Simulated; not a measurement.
Calculated with an electronic-structure code (gas phase, PBE0-D4/def2-TZVP geometries, no zero-point term in ΔE). CBS: MP2 limit from def2 TZ/QZ plus the TZ coupled-cluster correction, frozen cores. Functionals use def2-TZVPP. Scalar relativity is left out up to krypton. Each species was taken in one conformer, which may not be the lowest.

Reaction (redistribution): `[BH2][Zn][OH]` + `CB[SiH3]` → `[OH][Zn][SiH3]` + `BBC`

`[BH2][Zn][OH]`:

```xyz
6

B     0.629    0.899   -1.004
Zn   -0.328   -0.245    0.383
O    -1.250   -1.160    1.604
H     1.655    0.553   -1.515
H     0.199    1.959   -1.357
H    -0.905   -2.007    1.888
```

`CB[SiH3]`:

Z-matrix (Å, degrees):
```
C
B 1 1.550
H 1 1.092 2 114.9
H 1 1.106 2 102.7 3 113.8
H 1 1.091 2 116.1 3 -131.0
Si 2 2.018 1 124.4 3 151.8
H 2 1.201 1 118.6 3 -30.5
H 6 1.494 2 107.9 1 -112.4
H 6 1.491 2 111.7 1 130.1
H 6 1.491 2 114.0 1 7.1
```

`[OH][Zn][SiH3]`:

Cartesian coordinates in Å:
```
O -1.842 1.780 -1.064
Zn -0.651 0.640 -0.386
Si 1.028 -0.769 0.437
H -2.769 1.629 -0.873
H 2.199 0.013 0.921
H 1.510 -1.709 -0.612
H 0.525 -1.584 1.577
```

`BBC`:

Z-matrix (Å, degrees):
```
C
B 1 1.564
H 1 1.091 2 116.3
H 1 1.100 2 106.4 3 120.0
H 1 1.095 2 111.4 3 -126.3
B 2 1.639 1 128.0 3 -9.5
H 2 1.210 1 116.2 3 172.3
H 6 1.201 2 122.0 1 93.1
H 6 1.201 2 122.4 1 -89.2
```

```json
{"species": "`[BH2][Zn][OH]`", "BHLYP-D4 energy (Eh)": "-1881.19795"}
{"species": "`CB[SiH3]`", "BHLYP-D4 energy (Eh)": "-356.62688"}
{"species": "`[OH][Zn][SiH3]`", "BHLYP-D4 energy (Eh)": "-2146.50040"}
{"species": "`BBC`", "BHLYP-D4 energy (Eh)": "-91.34788"}
```

Task: Work out ΔE.

Result: ΔE = (-2146.50040) + (-91.34788) − (-1881.19795) − (-356.62688) = -0.02345 Eh = -61.6 kJ/mol. CCSD(T)/CBS gives -56.8 kJ/mol.

Largest T1 diagnostic among the species: 0.017.

In def2-TZVPP, CCSD(T) changes the Hartree–Fock value by +8.1 kJ/mol (the triples alone add +0.9 kJ/mol) and MP2 by +8.1 kJ/mol. Leaving LDA and LC-ωPBE aside and taking each functional with its dispersion term where it has one, the values, not all of them listed here, spread over 7.9 kJ/mol, from B97M-V to ωB97X-V.

Wall-clock times of runs on species here (6 to 10 atoms): LC-wPBE/def2-TZVPP single point (3 runs), 1.8 to 3.8 s each; BHLYP-D4/def2-TZVPP single point (4 runs), 1.6 to 5.5 s each; wB97X-V/def2-TZVPP single point (4 runs), 5.5 to 11 s each; B97M-V/def2-TZVPP single point (4 runs), 6.5 to 12 s each; CCSD(T)/def2-TZVPP single point (2 runs), 21 to 52 s each; PBE0-D4/def2-TZVP vibrational analysis (4 runs), 62 s to 2.5 min each. They ran on 2 threads of AMD EPYC 7R43 or Arm Neoverse V1 (where recorded). Some hosts were shared, so the times are rough. The program was a development build.
